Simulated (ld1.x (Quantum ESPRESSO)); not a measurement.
# Building the PAW potential for Ca (LDA (PZ), scalar-relativistic).

ld1.x (Quantum ESPRESSO) 7.5 input, shortened:

```
&input
   title='Ca', zed=20., rel=1, dft='PZ', iswitch=3,
   config='[Ar] 3d0 4s1 4p0'
 /
 &inputp
   pseudotype=3, lpaw=.true., tm=.true., lloc=-1, rcloc=2.55,
   nlcc=.true., rcore=1.20,
   which_augfun='PSQ', rmatch_augfun_nc=.true.
 /
6
3S  1  0   2.00   0.00  1.70  2.25  0.0
4S  2  0   1.00   0.00  1.70  2.25  0.0
3P  2  1   6.00   0.00  1.70  1.95  0.0
4P  3  1   0.00   0.00  1.70  1.95  0.0
3D  3  2   0.00   0.00  2.45  2.80  0.0
3D  3  2   0.00   0.50  2.45  2.80  0.0
 &test
   configts(1)='3s2 3p6 3d0 4s1 4p0'
 /
```

Calculated quality:

* Cutoffs needed: 21 Ry and 35 Ry (the cutoffs (Ry, on a coarse ladder) from which the occupation-weighted sum of valence levels, in a spherical-Bessel basis at the reference potential, stays within 10 and 1 mRy of its value at 400 Ry)
* Ghost test: no extra level below or beside the all-electron valence levels (s, p, d, f tested) (spherical-Bessel basis up to 400 Ry, 20 bohr box)
* Largest excitation error: +38 meV (all-electron minus pseudo) for 3s1 3p6 3d0 4s2 4p0, out of 7 test configurations
* Lowest eigenvalue of the overlap operator: 0.14 (s channel)
* Density cutoff estimated by the generator: 144 Ry

Generation and tests took about 2.7 s on one core of a shared server CPU.
